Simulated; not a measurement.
These are the eigenvalues of the occupied orbitals of an atom or ion with whole-number occupations (eV). All-electron calculation, scalar-relativistic Kohn-Sham, LDA (Slater exchange, VWN5 correlation), spin-polarised, spherical densities, finite nucleus; Fermi nuclear charge, rms radius of each element as measured or else 0.836 A^(1/3) + 0.57 fm. Program: a radial shooting solver on a logarithmic mesh with Libxc functionals.

1s down: -108017.7
1s up: -108017.7
2s up: -20837.09
2s down: -20836.77
2p up: -17692.49
2p down: -17692.22
3s up: -6000.936
3s down: -5995.764
3p up: -5118.644
3p down: -5113.283
3d up: -4313.435
3d down: -4309.190
4s up: -2241.152
4s down: -2233.802
4p up: -1942.795
4p down: -1935.888
4d up: -1632.979
4d down: -1626.192
4f up: -1309.106
4f down: -1301.479

Which element is it, and in what charge state? The configuration may be excited. Open shells, if any, are filled with parallel spins first.

Answer. Z = 89, actinium, charge +33: Ac33+ in [Kr] 4d10 4f10. The list shows which subshells hold electrons but not how many an open one holds; the 1s level, -3969.6 hartree, gives Z - s = 89.1 by -(Z - s)^2/2, which with screening and relativity narrows Z to a few neighbours, and the depths of the outer levels then fix element, charge and occupations together.

Time and hardware: the run behind this took 0.17 s of wall time on one thread (processor not recorded).
